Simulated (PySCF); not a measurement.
C4H10BO2, charge +1, singlet, geometry from GFN2-xTB (a state made from the parent by changing its charge); PySCF with CAMB3LYP/6-31G.

The PySCF input:
```python
from pyscf import gto, scf, dft

mol = gto.Mole()
mol.atom = '''
    C     3.08816352    0.52188697    0.40941186
    C     2.49696356   -0.74970514   -0.16352608
    O     1.08456155   -0.63337810   -0.34427484
    B    -0.01691134   -0.08560549   -0.34755092
    O    -1.12552942    0.42599798   -0.49767055
    C    -2.51771601    0.64465589   -0.26296482
    C    -3.02515910   -0.20295747    0.88541441
    H     2.91638472    1.36473831   -0.25548397
    H     2.66344998    0.74489984    1.38502704
    H     4.16006899    0.38716791    0.52409368
    H     2.65161723   -1.60183455    0.50511035
    H     2.91492336   -0.97873443   -1.14839874
    H    -2.62968405    1.71286070   -0.05435373
    H    -3.02913989    0.40056828   -1.19890596
    H    -2.89600898   -1.26159596    0.67423300
    H    -2.50799471    0.04201753    1.80978964
    H    -4.08482880   -0.00630072    1.02219428
'''
mol.basis = '6-31g'
mol.charge = 1
mol.verbose = 5
mol.build()

mf = dft.RKS(mol)
mf.xc = 'camb3lyp'
mf.grids.atom_grid = (75, 302)
mf.kernel()
```

Output, abridged:

```
PySCF version 2.14.0

[INPUT] verbose = 5
[INPUT] max_memory = 4000
[INPUT] num. atoms = 17
[INPUT] num. electrons = 54
[INPUT] charge = 1
[INPUT] spin (= nelec alpha-beta = 2S) = 0
[INPUT] symmetry False subgroup None
[INPUT] Mole.unit = angstrom
[INPUT] Symbol           X                Y                Z      unit          X                Y                Z       unit  Magmom
[...]
[INPUT] ---------------- BASIS SET ----------------
[INPUT] l, kappa, [nprim/nctr], expnt,             c_1 c_2 ...
[INPUT] C
[...]
                                457.36951         0.0140373
                                103.94869         0.0688426
                                29.210155         0.2321844
                                9.286663          0.4679413
                                3.163927          0.362312
[...]
                                1.8812885         -0.1608542
                                0.5442493         1.1434564
[...]
                                1.8812885         0.316424
                                0.5442493         0.7443083
[...]
[INPUT] H
[...]
                                2.8253937         0.23472695
                                0.6401217         0.81375733
[...]
[INPUT] B
[...]
                                310.64957         0.0142515
                                70.683033         0.0695516
                                19.86108          0.2325729
                                6.2993048         0.4670787
                                2.127027          0.3634314
[...]
                                1.1903377         -0.1307889
                                0.3594117         1.1309444
[...]
                                1.1903377         0.3078467
                                0.3594117         0.7434568
[...]
[INPUT] O
[...]
                                825.23495         0.0139501
                                188.04696         0.0684451
                                52.9645           0.2327143
                                16.89757          0.470193
                                5.7996353         0.3585209
[...]
                                3.5999336         -0.1480263
                                1.0137618         1.130767
[...]
                                3.5999336         0.3397528
                                1.0137618         0.7271586
[...]
nuclear repulsion = 285.966496083571
number of shells = 55
number of NR pGTOs = 194
number of NR cGTOs = 83
basis = 6-31g
ecp = {}

******** <class 'pyscf.dft.rks.RKS'> ********
method = RKS
initial guess = minao
damping factor = 0
level_shift factor = 0
DIIS = <class 'pyscf.scf.diis.CDIIS'>
diis_start_cycle = 1
diis_space = 8
diis_damp = 0
SCF conv_tol = 1e-09
SCF conv_tol_grad = None
SCF max_cycles = 50
direct_scf = True
direct_scf_tol = 1e-13
XC library pyscf.dft.libxc version 7.1.2
    S. Lehtola, C. Steigemann, M. J. T. Oliveira, and M. A. L. Marques,  SoftwareX 7, 1–5 (2018)
XC functionals = camb3lyp
    T. Yanai, D. P. Tew, and N. C. Handy,  Chem. Phys. Lett. 393, 51 (2004)
radial grids:
    Treutler-Ahlrichs [JCP 102, 346 (1995); DOI:10.1063/1.469408] (M4) radial grids

becke partition: Becke, JCP 88, 2547 (1988); DOI:10.1063/1.454033
pruning grids: <function nwchem_prune>
grids dens level: 3
symmetrized grids: False
atomic radii adjust function: <function treutler_atomic_radii_adjust>
User specified grid scheme (75, 302)
small_rho_cutoff = 0
Set gradient conv threshold to 3.16228e-05
Initial guess from minao.
atom C rad-grids = 75, ang-grids = [ 50  50  50  50  50  50  50  50  50  50  50  50  50  50  50  50  50  50
  50  50  50  50  86  86  86  86  86  86  86  86  86  86 266 266 266 266
 266 266 302 302 302 302 302 302 302 302 302 302 302 302 302 302 302 302
 302 302 302 302 266 266 266 266 266 266 266 266 266 266 266 266 266 266
 266 266 266]
atom O rad-grids = 75, ang-grids = [ 50  50  50  50  50  50  50  50  50  50  50  50  50  50  50  50  50  50
  50  50  50  50  50  86  86  86  86  86  86  86  86  86 266 266 266 266
 266 266 266 302 302 302 302 302 302 302 302 302 302 302 302 302 302 302
 302 302 302 302 302 266 266 266 266 266 266 266 266 266 266 266 266 266
 266 266 266]
atom B rad-grids = 75, ang-grids = [ 50  50  50  50  50  50  50  50  50  50  50  50  50  50  50  50  50  50
  50  50  50  50  50  86  86  86  86  86  86  86  86  86 266 266 266 266
 266 266 266 302 302 302 302 302 302 302 302 302 302 302 302 302 302 302
 302 302 302 302 266 266 266 266 266 266 266 266 266 266 266 266 266 266
 266 266 266]
atom H rad-grids = 75, ang-grids = [ 50  50  50  50  50  50  50  50  50  50  50  50  50  50  50  50  50  50
  50  50  50  50  50  86  86  86  86  86 266 266 266 266 266 266 266 302
 302 302 302 302 302 302 302 302 302 302 302 302 302 302 302 302 302 302
 302 302 266 266 266 266 266 266 266 266 266 266 266 266 266 266 266 266
 266 266 266]
tot_boxes 4312, boxes in each direction [20 12 12]
Padding 2 grids
tot grids = 247064
nelec by numeric integration = 54.97271791127595
E1 = -1013.6954482928979  E2 = 393.1056385233036  Ecoul = 439.655727832204  Exc = -46.55008930890037
init E= -334.623313686023
cond(S) = 669.6839385167093
[...]
  mo_energy =
[-1.94837499e+01 -1.94833739e+01 -1.03696490e+01 -1.03696476e+01
 -1.03630174e+01 -1.03630056e+01 -6.94858879e+00 -1.43085275e+00
 -1.36839471e+00 -1.09473625e+00 -1.07554712e+00 -8.83998002e-01
 -8.57564296e-01 -6.52729442e-01 -6.38472890e-01 -6.08886806e-01
 -6.01779886e-01 -5.68109455e-01 -5.62064709e-01 -4.82083994e-01
 -4.74390208e-01 -4.50801867e-01 -4.49667678e-01 -4.03727272e-01
 -3.99230899e-01 -3.72518557e-01 -3.67734810e-01 -1.93934388e-02
  2.54608899e-02  3.88051958e-02  9.80736555e-02  9.85161758e-02
  1.14631136e-01  1.38728172e-01  1.46648779e-01  1.52019090e-01
  1.54051691e-01  1.63705520e-01  1.74265456e-01  1.84758467e-01
  1.93640867e-01  1.95215638e-01  2.28338510e-01  2.29311815e-01
  3.45398469e-01  4.12091094e-01  4.22483099e-01  4.87853041e-01
[...]
 -1.00257370e-01 -8.16826729e-02 -1.61252294e-03  5.22222319e-04
  2.45145185e-02  4.09675238e-02  5.00429766e-02  5.30050387e-02
  5.53732850e-02  7.55209823e-02  8.35623791e-02  8.48896171e-02
  8.91537577e-02  8.93078042e-02  1.35854609e-01  1.37681537e-01
  2.01743196e-01  2.46091380e-01  2.61632058e-01  3.51112301e-01
  4.36541087e-01  4.43958073e-01  4.55628162e-01  4.66521500e-01
  4.67013183e-01  4.98646251e-01  5.57805325e-01  5.59817504e-01
  5.77324018e-01  6.14587244e-01  6.33310848e-01  6.43578625e-01
  7.83254340e-01  7.89297674e-01  8.07758715e-01  8.22600369e-01
  8.54946942e-01  8.54948144e-01  8.67620965e-01  8.69412154e-01
  8.75156618e-01  8.82253824e-01  8.99348506e-01  9.27512415e-01
  9.38832042e-01  9.85255257e-01  1.03704726e+00  1.11034452e+00
  1.13196878e+00  1.30319389e+00  1.32583289e+00  1.52472085e+00
  1.64222321e+00  1.77308189e+00  1.79791269e+00]
nelec by numeric integration = 54.00003122100465
E1 = -1007.434157080709  E2 = 388.1791905135584  Ecoul = 434.534784131396  Exc = -46.355593617837606
cycle= 7 E= -333.288470483579  delta_E= -2.06e-07  |g|= 0.000125  |ddm|= 0.00138
[...]
  mo_energy =
[-1.94836934e+01 -1.94836310e+01 -1.05050861e+01 -1.05050791e+01
 -1.04041780e+01 -1.04041763e+01 -7.16040413e+00 -1.37827248e+00
 -1.37654837e+00 -1.05075259e+00 -1.04911226e+00 -9.29159548e-01
 -9.25973491e-01 -7.91780500e-01 -7.90535594e-01 -7.65161591e-01
 -7.59017139e-01 -7.23961011e-01 -7.14591365e-01 -6.52263683e-01
 -6.41524983e-01 -6.14975585e-01 -6.14230004e-01 -5.98461533e-01
 -5.92172431e-01 -5.69009855e-01 -5.65580737e-01 -1.14371258e-01
 -1.00246374e-01 -8.16730001e-02 -1.62107877e-03  5.13709032e-04
  2.45012154e-02  4.09571851e-02  5.00328819e-02  5.29952141e-02
  5.53642842e-02  7.55103295e-02  8.35479097e-02  8.48774157e-02
  8.91431409e-02  8.92966992e-02  1.35837391e-01  1.37661791e-01
  2.01745041e-01  2.46102903e-01  2.61640234e-01  3.51107100e-01
  4.36523975e-01  4.43943128e-01  4.55611950e-01  4.66505141e-01
  4.66996542e-01  4.98631135e-01  5.57789144e-01  5.59792143e-01
  5.77298215e-01  6.14578207e-01  6.33298402e-01  6.43570546e-01
  7.83244037e-01  7.89287297e-01  8.07744725e-01  8.22585004e-01
  8.54933198e-01  8.54938202e-01  8.67608270e-01  8.69395018e-01
  8.75158584e-01  8.82236246e-01  8.99335013e-01  9.27498355e-01
  9.38828483e-01  9.85250631e-01  1.03703789e+00  1.11034570e+00
  1.13196988e+00  1.30318076e+00  1.32581996e+00  1.52472996e+00
  1.64222401e+00  1.77308017e+00  1.79791454e+00]
nelec by numeric integration = 54.000031219019405
E1 = -1007.4350115051266  E2 = 388.18004493349537  Ecoul = 434.53571591680253  Exc = -46.35567098330715
cycle= 8 E= -333.28847048806  delta_E= -4.48e-09  |g|= 5.06e-05  |ddm|= 0.000195
[...]
  mo_energy =
[-1.94836952e+01 -1.94836333e+01 -1.05050632e+01 -1.05050562e+01
 -1.04041615e+01 -1.04041597e+01 -7.16041261e+00 -1.37826995e+00
 -1.37654597e+00 -1.05074512e+00 -1.04910468e+00 -9.29154075e-01
 -9.25968038e-01 -7.91773698e-01 -7.90529036e-01 -7.65157547e-01
 -7.59013048e-01 -7.23956383e-01 -7.14586787e-01 -6.52259193e-01
 -6.41520504e-01 -6.14971271e-01 -6.14225919e-01 -5.98454836e-01
 -5.92166093e-01 -5.69003979e-01 -5.65574997e-01 -1.14370794e-01
 -1.00245091e-01 -8.16705156e-02 -1.61738528e-03  5.17491070e-04
  2.45075773e-02  4.09617462e-02  5.00370267e-02  5.29992451e-02
  5.53679985e-02  7.55132992e-02  8.35504478e-02  8.48805860e-02
  8.91465770e-02  8.92996301e-02  1.35843196e-01  1.37667913e-01
  2.01747368e-01  2.46102599e-01  2.61640843e-01  3.51111713e-01
  4.36530380e-01  4.43949057e-01  4.55618506e-01  4.66509712e-01
  4.67001037e-01  4.98635981e-01  5.57794558e-01  5.59800257e-01
  5.77306384e-01  6.14583576e-01  6.33303315e-01  6.43574559e-01
  7.83250414e-01  7.89293580e-01  8.07751363e-01  8.22592245e-01
  8.54936260e-01  8.54940501e-01  8.67610573e-01  8.69398096e-01
  8.75159620e-01  8.82240257e-01  8.99337634e-01  9.27502178e-01
  9.38831535e-01  9.85254023e-01  1.03704262e+00  1.11034826e+00
  1.13197222e+00  1.30318475e+00  1.32582445e+00  1.52473150e+00
  1.64222721e+00  1.77308412e+00  1.79791839e+00]
nelec by numeric integration = 54.00003121942674
E1 = -1007.4347682905967  E2 = 388.1798017181415  Ecoul = 434.5354519791009  Exc = -46.3556502609594
cycle= 9 E= -333.288470488884  delta_E= -8.24e-10  |g|= 4.42e-06  |ddm|= 6.41e-05
[...]
  mo_energy =
[-1.94836954e+01 -1.94836329e+01 -1.05050639e+01 -1.05050569e+01
 -1.04041615e+01 -1.04041597e+01 -7.16041126e+00 -1.37826996e+00
 -1.37654601e+00 -1.05074528e+00 -1.04910482e+00 -9.29153974e-01
 -9.25967927e-01 -7.91773961e-01 -7.90529257e-01 -7.65157749e-01
 -7.59013291e-01 -7.23956573e-01 -7.14586925e-01 -6.52259181e-01
 -6.41520412e-01 -6.14970848e-01 -6.14225445e-01 -5.98454898e-01
 -5.92166105e-01 -5.69004063e-01 -5.65575105e-01 -1.14370712e-01
 -1.00245026e-01 -8.16704581e-02 -1.61747139e-03  5.17419981e-04
  2.45074975e-02  4.09616166e-02  5.00369306e-02  5.29991668e-02
  5.53679266e-02  7.55135473e-02  8.35507726e-02  8.48807290e-02
  8.91465386e-02  8.92997032e-02  1.35843145e-01  1.37667885e-01
  2.01747242e-01  2.46102765e-01  2.61641002e-01  3.51111680e-01
  4.36530336e-01  4.43948920e-01  4.55618302e-01  4.66509785e-01
  4.67001119e-01  4.98636072e-01  5.57794542e-01  5.59800138e-01
  5.77306344e-01  6.14583500e-01  6.33303299e-01  6.43574594e-01
  7.83250154e-01  7.89293276e-01  8.07751184e-01  8.22591956e-01
  8.54936470e-01  8.54940728e-01  8.67611187e-01  8.69398469e-01
  8.75159932e-01  8.82240602e-01  8.99338142e-01  9.27502336e-01
  9.38831482e-01  9.85253889e-01  1.03704256e+00  1.11034807e+00
  1.13197207e+00  1.30318483e+00  1.32582447e+00  1.52473148e+00
  1.64222706e+00  1.77308384e+00  1.79791811e+00]
nelec by numeric integration = 54.00003121940927
E1 = -1007.4347777520477  E2 = 388.1798111795791  Ecoul = 434.53546223556816  Exc = -46.35565105598909
Extra cycle  E= -333.288470488897  delta_E= -1.34e-11  |g|= 3.62e-06  |ddm|= 1.35e-05
converged SCF energy = -333.288470488897
```
